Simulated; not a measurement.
Values are calculated unless marked as measured or tabulated.
Species: Fr2+. Configuration: [Xe] 4f14 5d10 6p5 7p2 (not the ground configuration). Level of theory: scalar-relativistic Kohn-Sham, SCAN, spin-polarised, spherical densities, finite nucleus; open shells are filled with parallel spins first (spin-orbit coupling, left out, can overturn this in heavy ions); meta-GGA in the generalised Kohn-Sham scheme; Fermi nuclear charge, rms radius 5.6951 fm (a radial shooting solver on a logarithmic mesh with Libxc functionals).

X-ray form factor f0, the Fourier transform of the density (f0(0) = 85):

sin(theta)/lambda (1/angstrom)  f0 (electrons)
0.05                                    83.471
0.1                                     80.072
0.15                                    76.376
0.2                                     72.681
0.25                                    68.905
0.3                                     65.177
0.4                                     58.363
0.5                                     52.442
0.6                                     47.270
0.8                                     39.005
1                                       32.839
1.25                                    26.789
1.5                                     22.068
2                                       16.276

Cost: the run behind this took 0.28 s of wall time on one thread (processor not recorded).
